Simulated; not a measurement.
Species: Mn10+. Configuration: [Ne] 3p3 4s2 (not the ground configuration).

Method: Dirac Kohn-Sham, exchange-only B88, spin-unpolarised, spherical densities, point nucleus; open shells fill j = l - 1/2 first; computed with a radial shooting solver on a logarithmic mesh with Libxc functionals.

Energy parts (hartree):
| part | energy |
|---|---|
| total | -1106.56830 |
| kinetic | 1122.27472 |
| electron-nucleus | -2490.20093 |
| Hartree | 304.06024 |
| exchange | -42.70233 |

Orbitals (lengths in bohr, moments of r in powers of bohr; r(max) is where P^2 peaks):
orbital  occ.  eigenvalue (hartree)   r(max)       <r^4>
1s1/2       2             -247.2272  0.03986  0.00006390
2s1/2       2             -37.84747   0.2318     0.01422
2p1/2       2             -34.00292   0.1858     0.01055
2p3/2       4             -33.61278   0.1882     0.01097
3s1/2       0             -11.73217   0.6799      0.5734
3p1/2       2             -10.56417   0.6695      0.6012
3p3/2       1             -10.49049   0.6743      0.6164
3d3/2       0              -8.74013   0.5808      0.5525
3d5/2       0              -8.72811   0.5819      0.5558
4s1/2       2              -5.36520    1.472       8.753

The highest occupied level is 4s1/2 at -145.99 eV. The configuration is held as typed, so some empty levels lie below it. The density falls to 0.001 e/bohr^3 at r = 2.70 bohr.

Timing: the run behind this took 0.1 s on one thread of Arm Neoverse N1. The host was shared, so the time is rough.
